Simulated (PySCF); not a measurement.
CH₈AlO₂P, neutral, multiplicity 1. Atoms are numbered in the order given.

```xyz
13

Al     0.0664     0.3028     0.6641
C      2.0067     0.3396     0.8705
H      2.4548    -0.6674     0.9351
H      2.3131     0.8825     1.7824
H      2.4844     0.8584     0.0211
O     -0.9892    -0.5908     1.6962
H     -0.6943    -1.1386     2.4275
O     -0.6901     1.6466    -0.1271
H     -1.6121     1.8541     0.0536
P     -0.2180    -0.8746    -1.6458
H      0.1217    -2.1498    -2.1836
H      0.3090    -0.0834    -2.6984
H     -1.5749    -0.8565    -2.0595
```

Coordinates come from a r2SCAN-D4/def2-SVP optimisation. The structure was generated by enumeration; whether it is a known compound was not checked. The values are those of a single conformer.

These are PySCF with r2SCAN-D4/def2-SVP values and carry that method's errors.

Frequencies are harmonic and unscaled.

Question: List the normal modes with their intensities. (The exact figures need the calculation; the answer reports its results.)

Answer: 
```
mode  ν (cm⁻¹)  IR (km/mol)  Raman (Å⁴/amu)  depolarisation   moving atoms (share of kinetic energy)
----  --------  -----------  --------------  --------------  ---------------------------------------
1           72          2.7             0.4            0.65                   O 61 %, H 20 %, P 11 %
2           82          5.8             0.6            0.51           H 33 %, C 24 %, O 24 %, P 12 %
3          106          0.6             0.0               –                                   H 96 %
4          133          0.7             0.5            0.71                                   H 88 %
5          168          7.9             0.7            0.60           P 46 %, O 21 %, H 19 %, C 11 %
6          181          9.6             1.6            0.51  H 33 %, O 31 %, C 13 %, Al 12 %, P 10 %
7          212         26.3             0.5            0.68                  H 46 %, O 36 %, Al 11 %
8          243         35.9             0.4            0.75                  Al 45 %, H 33 %, O 18 %
9          257         57.3             1.7            0.73                           H 79 %, O 13 %
10         306        118.6             2.5            0.60                           H 81 %, O 11 %
11         336         50.8             3.6            0.74           H 69 %, P 11 %, Al 10 %, O 8 %
12         380          2.9             4.3            0.73                           H 78 %, P 13 %
13         534        142.8             3.4            0.22                    H 75 %, O 17 %, C 8 %
14         585         46.8             8.8            0.08                   H 49 %, C 34 %, O 11 %
15         612        120.1             4.6            0.10                           H 51 %, O 41 %
16         641        130.3             0.5            0.72                           H 71 %, C 20 %
17         666         42.1             1.2            0.61                   H 69 %, C 19 %, O 11 %
18         806        113.3             2.9            0.29                  Al 44 %, O 38 %, H 13 %
19         881        132.0             3.1            0.58                   Al 49 %, O 41 %, H 9 %
20         984         42.2            37.0            0.46                                   H 91 %
21        1105         13.8            38.3            0.73                                   H 98 %
22        1113         10.1            39.7            0.75                                   H 98 %
23        1203         38.5             1.4            0.24                           H 78 %, C 22 %
24        1428          0.6            10.1            0.75                                   H 95 %
25        1431          2.5            12.1            0.74                                   H 96 %
26        2414         66.5           415.4            0.18                                   H 97 %
27        2462         16.5           179.9            0.34                                   H 97 %
28        2476         17.4           142.1            0.75                                   H 97 %
29        3015          6.9           141.3            0.01                                   H 97 %
30        3110         11.8           127.3            0.72                            H 91 %, C 9 %
31        3117         12.5            77.7            0.75                            H 91 %, C 9 %
32        3913         67.3           132.0            0.22                                   H 94 %
33        3942         67.8           117.1            0.26                                   H 94 %
```
